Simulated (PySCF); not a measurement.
This PySCF input asks for the NMR shieldings of `C1(/C=N\C)C[AsH]C1`, C5H10AsN; the geometry comes from GFN2-xTB.

```python
import basis_set_exchange as bse
import numpy as np
from pyscf import gto, dft
from pyscf.prop import nmr

atoms = """
C     2.543812   -0.051373   -0.254454
N     1.674923    0.666130   -1.144478
C     0.437365    0.762961   -0.950135
C    -0.401109    0.184543    0.149978
C    -1.716364    0.914887    0.444167
As   -2.649665   -0.797171    0.861350
C    -0.998711   -1.196976   -0.183456
H     3.439082   -0.315822   -0.816894
H     2.102797   -0.959446    0.167702
H     2.842738    0.604456    0.566990
H    -0.108326    1.327194   -1.704028
H     0.190997    0.111905    1.068375
H    -1.662222    1.688058    1.210547
H    -2.134905    1.349997   -0.466645
H    -1.941346   -0.953964    2.192493
H    -1.238498   -1.267918   -1.247118
H    -0.387566   -2.055432    0.095697
"""
names = dict.fromkeys(["C", "N", "As", "H"], "pcSseg-1")
basis = {el: gto.basis.parse(bse.get_basis(n, elements=[el], fmt="nwchem")) for el, n in names.items()}
mol = gto.M(atom=atoms, basis=basis, charge=0, verbose=0)
mf = dft.RKS(mol, xc="PBE0")
mf.grids.level = 2
mf.grids.alignment = dft.numint.BLKSIZE   # the property module wants whole blocks of grid points
mf.conv_tol = 1e-9
mf.kernel()

calc = nmr.RKS(mf)   # GIAO
C = mf.mo_coeff
Co = C[:, mf.mo_occ > 0]
resp = mf.gen_response(singlet=True, hermi=2)
def vind(x):   # induced exchange potential for any number of trial vectors
    d = np.einsum("pi,xij,qj->xpq", C, 2 * x.reshape(-1, C.shape[1], Co.shape[1]), Co, optimize=True)
    return np.einsum("xpq,pi,qj->xij", resp(d - d.transpose(0, 2, 1)), C, Co, optimize=True).ravel()
mo1, _ = nmr.rhf.solve_mo1(calc, with_cphf=vind)
sigma = calc.kernel(mo1)
for i, s in enumerate(sigma):   # ppm
    w = np.linalg.eigvalsh((s + s.T) / 2)
    print("%2d %-2s iso %8.1f  s11 %8.1f  s22 %8.1f  s33 %8.1f" % (i, mol.atom_pure_symbol(i), w.mean(), *w))
```

Question: What are the results?

Answer: 
```
 0 C  iso    147.4  s11    129.0  s22    135.3  s33    178.1
 1 N  iso    -99.9  s11   -446.3  s22   -124.1  s33    270.5
 2 C  iso     12.2  s11    -93.1  s22     35.8  s33     93.8
 3 C  iso    142.3  s11    111.0  s22    151.4  s33    164.5
 4 C  iso    164.8  s11    146.7  s22    167.2  s33    180.5
 5 As iso   1458.2  s11   1173.6  s22   1580.7  s33   1620.4
 6 C  iso    165.6  s11    149.1  s22    166.4  s33    181.4
 7 H  iso     27.6  s11     24.0  s22     26.9  s33     32.0
 8 H  iso     28.5  s11     24.1  s22     30.2  s33     31.3
 9 H  iso     28.6  s11     25.1  s22     27.4  s33     33.1
10 H  iso     24.1  s11     21.6  s22     22.3  s33     28.4
11 H  iso     27.8  s11     24.5  s22     26.1  s33     32.7
12 H  iso     29.9  s11     25.6  s22     26.6  s33     37.6
13 H  iso     29.7  s11     26.8  s22     27.5  s33     34.8
14 H  iso     27.1  s11     22.6  s22     23.6  s33     35.1
15 H  iso     30.0  s11     26.9  s22     28.5  s33     34.5
16 H  iso     29.9  s11     25.9  s22     26.9  s33     36.8
```

These numbers come from an equivalent density-fitted implementation of the same equations, which agrees with the script to about 0.01 ppm for H and up to a few tenths of a ppm for heavy atoms, so last digits may differ.

Relativistic effects, spin–orbit coupling among them, are left out; they matter for As and for the light atoms bonded to it.

Size and cost of the density-fitted run: 193 basis functions, 36 s wall time on 1 thread of an Arm Neoverse V1, shared host; peak memory 0.99 GiB.
